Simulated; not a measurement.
Q: These are the eigenvalues of the occupied orbitals of an atom or ion with whole-number occupations (eV). Method: Dirac Kohn-Sham, AM05, spin-unpolarised, spherical densities, point nucleus; computed with a radial shooting solver on a logarithmic mesh with Libxc functionals.

orbital  eigenvalue
1s1/2     -174421.1
2s1/2     -34852.01
2p1/2     -33728.74
2p3/2     -24872.40
3s1/2     -9260.271
3p1/2     -8760.456
3p3/2     -6636.001
3d3/2     -5917.190
3d5/2     -5539.227
4s1/2     -2612.695
4p1/2     -2379.816
4p3/2     -1783.362
4d3/2     -1438.046
4d5/2     -1338.531
4f5/2     -883.8856
4f7/2     -855.0655
5s1/2     -679.4192
5p1/2     -579.3869
5p3/2     -413.3232
5d3/2     -272.6561
5d5/2     -248.8269
6s1/2     -146.6409
6p1/2     -113.2513
5f5/2      -86.5771
5f7/2      -82.0688
6p3/2      -81.9640
6d3/2      -45.1939

Which element is it, and in what charge state? The configuration may be excited. Open shells, if any, fill j = l - 1/2 first.

A: Z = 108, hassium, charge +4: Hs4+ in [Rn] 5f14 6d4. The list shows which subshells hold electrons but not how many an open one holds; the 1s level, -6409.9 hartree, gives Z - s = 113.2 by -(Z - s)^2/2, which with screening and relativity narrows Z to a few neighbours, and the depths of the outer levels then fix element, charge and occupations together.

Cost: the run behind this needed 0.32 s (wall time) on one thread (processor not recorded).
